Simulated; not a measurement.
C2H7AlS can be A, `[CH3][AlH][S]C`, or B, `[CH3][AlH][CH2]S`.

Computed with an electronic-structure code on PBE0-D4/def2-TZVP structures; ΔE is electronic, products minus reactants. CCSD(T)/CBS adds triple-zeta CCSD(T) − MP2 to the extrapolated MP2 energy (def2 sets, frozen cores). DFT in def2-TZVPP. B3LYP here is the variant with VWN-RPA as its local correlation; programs differ in this. Each species was taken in one conformer, which may not be the lowest. Close contacts that the SMILES don't draw, and that count in the energies: S···Al 2.50 Å in `[CH3][AlH][CH2]S`.

A:

```xyz
11

C     0.169   -1.204    1.233
Al    1.417    0.068    0.437
S     0.770    1.436   -1.126
C    -0.990    1.027   -1.352
H    -0.243   -1.888    0.484
H     0.659   -1.809    2.000
H    -0.680   -0.697    1.702
H     2.942    0.205    0.844
H    -1.148    0.717   -2.384
H    -1.585    1.917   -1.152
H    -1.312    0.227   -0.687
```

B:

Z-matrix (Å, degrees):
```
C
Al 1 1.952
H 1 1.093 2 111.7
H 1 1.095 2 110.8 3 119.1
H 1 1.094 2 112.0 3 -121.2
C 2 1.960 1 119.5 3 140.2
S 2 2.500 1 113.8 3 87.2
H 2 1.590 1 124.3 3 -43.5
H 6 1.087 2 127.2 1 155.0
H 6 1.091 2 116.9 1 6.0
H 7 1.344 2 87.4 1 -149.3
```

Task: Which is lower in electronic energy at CCSD(T)/CBS, and by how much? (Best estimate.)

Result: The calculation gave: A, by 23.1 kcal/mol.

Task: Give E(B) − E(A) in kcal/mol with PBE-D4, CCSD(T)/def2-TZVPP, PBE0-D4, B3LYP, ωB97M-V, HF/def2-TZVPP, LDA (SPW92). (An estimate is asked.)

Result: The calculation gave: PBE-D4 21.6, CCSD(T)/def2-TZVPP 22.6, PBE0-D4 22.3, B3LYP 23.7, ωB97M-V 22.1, HF/def2-TZVPP 26.9, LDA (SPW92) 20.1. None reverses the order clearly.

Task: Does the order hold for the free energy at 298.15 K (harmonic terms from PBE0-D4)? (An estimate is asked.)

Result: The calculation gave: Yes: G(B) − G(A) = +22.2 kcal/mol, for one conformer each. Modes under 60 cm⁻¹, often nearly free rotors, make the harmonic entropy too high.

Largest T1 diagnostic: 0.011.

Leaving LDA and LC-ωPBE aside and taking each functional with its dispersion term where it has one, the values, not all of them listed here, spread over 2.9 kcal/mol, from PBE-D4 to BHLYP-D4. LDA lies −1.6 kcal/mol from PBE without D4. From PBE to PBE0 (25 % exact exchange), in def2-TZVPP and without D4, E(B) − E(A) moves by +0.7 kcal/mol.

Wall times of runs on species here (11 atoms): PBE-D4/def2-TZVPP single point (2 runs), 3.2 to 4.3 s each; LC-wPBE/def2-TZVPP single point, 4.4 s; PBE0-D4/def2-TZVPP single point (2 runs), 3.9 to 5 s each; wB97M-V/def2-TZVPP single point (2 runs), 11 to 18 s each; PBE0-D4/def2-TZVP relaxation (2 runs), 55 s to 2 min each; CCSD(T)/def2-TZVPP single point (2 runs), 2.5 to 8 min each. They ran on 2 threads of Arm Neoverse V1 (where recorded). Some hosts were shared with other jobs. The program was a development build.
